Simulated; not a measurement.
`BO[SiH2]B` + `NC(=O)S` → `BNC(=O)S` + `B[SiH2]O`  (ligand exchange at a B–O bond)

Computed with an electronic-structure code on PBE0-D4/def2-TZVP structures; ΔE is electronic, products minus reactants. CCSD(T)/CBS adds triple-zeta CCSD(T) − MP2 to the extrapolated MP2 energy (def2 sets, frozen cores). DFT in def2-TZVPP. Each species was taken in one conformer, which may not be the lowest.

`BO[SiH2]B`:

```xyz
10

B    -0.530   -2.102    0.064
O     0.140   -1.011    0.475
Si   -0.229    0.613    0.430
B     1.106    1.691   -0.598
H    -1.615   -1.987   -0.447
H    -0.016   -3.174    0.219
H    -1.587    0.790   -0.166
H    -0.272    1.085    1.842
H     0.957    2.877   -0.656
H     2.047    1.219   -1.163
```

`NC(=O)S`:

Z-matrix (Å, degrees):
```
N
C 1 1.357
H 1 1.003 2 121.6
H 1 1.007 2 115.9 3 155.6
O 2 1.202 1 124.3 3 -164.2
S 2 1.794 1 116.6 3 17.0
H 6 1.343 2 98.6 1 5.4
```

`BNC(=O)S`:

```xyz
9

B     0.569   -1.371    0.861
N     0.392   -0.430   -0.175
C    -0.433    0.690   -0.120
O    -1.097    1.007    0.820
S    -0.378    1.613   -1.653
H     1.317   -2.275    0.645
H    -0.017   -1.231    1.884
H     0.887   -0.545   -1.047
H    -1.240    2.541   -1.214
```

`B[SiH2]O`:

Z-matrix (Å, degrees):
```
Si
O 1 1.655
B 1 2.005 2 116.3
H 1 1.500 2 111.2 3 -120.2
H 1 1.486 2 105.1 3 123.8
H 2 0.958 1 117.3 3 44.7
H 3 1.197 1 119.0 2 169.2
H 3 1.197 1 124.0 2 -13.6
```

```json
{"level": "BHLYP-D4", "ΔE (kJ/mol)": "20.6"}
{"level": "ωB97M-V", "ΔE (kJ/mol)": "16.2"}
{"level": "revPBE", "ΔE (kJ/mol)": "13.1"}
{"level": "r2SCANh", "ΔE (kJ/mol)": "14.9"}
{"level": "BHLYP", "ΔE (kJ/mol)": "20.7"}
{"level": "RPA@PBE/def2-TZVPP", "ΔE (kJ/mol)": "13.5"}
{"level": "CCSD(T)/def2-TZVPP", "ΔE (kJ/mol)": "12.6"}
{"level": "CCSD/CBS(def2)", "ΔE (kJ/mol)": "16.2"}
```

(1) What does CCSD(T)/CBS give? (An estimate is asked.)

(2) What do rigid-rotor, harmonic-oscillator terms from PBE0-D4/def2-TZVP frequencies (298.15 K, 1 bar) make of the CCSD(T)/CBS value? (An estimate is asked.)

Largest T1 diagnostic among the species: 0.016.

## Answers

(1) Computed: +14.1 kJ/mol. The listed levels differ from it by 6.5, 2.1, -1.0, 0.8, 6.6, -0.6, -1.5, 2.1 kJ/mol.

(2) The calculation gave: ΔZPE = +1.4 kJ/mol, ΔH = +14.5 kJ/mol, ΔS = -11 J/(mol·K), ΔG = +17.8 kJ/mol.

Leaving LDA and LC-ωPBE aside and taking each functional with its dispersion term where it has one, the values, not all of them listed here, spread over 9.6 kJ/mol, from revPBE-D4 to BHLYP-D4. In def2-TZVPP, CCSD(T) changes the Hartree–Fock value by −13.1 kJ/mol (the triples alone add −2.1 kJ/mol) and MP2 changes it by −13.6 kJ/mol.

CCSD(T)/CBS has its own doubt, a few kJ/mol and more with outer-core shells, so smaller differences from it don't rank the levels.

Wall times of runs on species here (7 to 10 atoms): revPBE-D4/def2-TZVPP single point (4 runs), 1.4 to 2.4 s each; LC-wPBE/def2-TZVPP single point (4 runs), 1.8 to 3.1 s each; PBE0-D4/def2-TZVPP single point (4 runs), 2 to 3 s each; B97M-V/def2-TZVPP single point (4 runs), 5.5 to 12 s each; PBE0-D4/def2-TZVP relaxation (4 runs), 19 to 32 s each; PBE0-D4/def2-TZVP vibrational analysis (4 runs), 49 s to 2.2 min each. They ran on 2 threads of Arm Neoverse V2 or Intel Xeon Platinum 8559C. The hosts were shared with other jobs. The program was a development build.
